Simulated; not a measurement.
Reactions of C2H8BGaO, SMILES `C[B]([GaH2])CO`.

Isolated molecules relaxed with PBE0-D4/def2-TZVP; ΔE leaves out vibrations. CBS: MP2 limit from def2 TZ/QZ plus the TZ coupled-cluster correction, frozen cores. For Ga outer-core shells are correlated without core-valence functions, which leaves a few kJ/mol of doubt a bond. Scalar relativity is left out up to krypton. Each species was taken in one conformer, which may not be the lowest. Close contacts that the SMILES don't draw, and that count in the energies: O···Ga 2.33 Å in `C[B]([GaH2])CO`.

Question: Order these by ΔE at CCSD(T)/CBS, lowest first. (An estimate is asked.)
A. `C[B]([GaH2])CO` + `COCCO` → `OCCOCCO` + `C[BH][GaH2]`
B. `C[B]([GaH2])CO` + `CN([SiH3])[SiH2]F` → `F[SiH2][N]([SiH3])[GaH2]` + `CB(C)CO`
C. `C[B]([GaH2])CO` + `CCO` → `O[CH2][GaH2]` + `CB(C)CO`
D. `C[B]([GaH2])CO` + `CC[SiH3]` → `[SiH3]C[CH2][GaH2]` + `CBCO`
E. `C[B]([GaH2])CO` + `C[SiH](N)O` → `C[SiH](N)[GaH2]` + `CB(O)CO`
F. `C[B]([GaH2])CO` + `N[SiH2]CCl` → `C[B](N)[GaH2]` + `OC[SiH2]CCl`

Answer: B (-1.58 eV), F (-0.44 eV), E (-0.23 eV), C (0.00 eV), D (+0.18 eV), A (+0.50 eV).

Largest T1 diagnostic: 0.013, for `F[SiH2][N]([SiH3])[GaH2]`.

Wall-clock times of runs on species here: PBE0-D4/def2-TZVP vibrational analysis (12 runs), 63 s to 5.3 min each. They ran on 2 to 4 threads of various AMD EPYC, Arm Neoverse and Intel Xeon processors (where recorded), plus one NVIDIA H100 GPU for one of the runs. Some shared hosts and GPUs; development build.
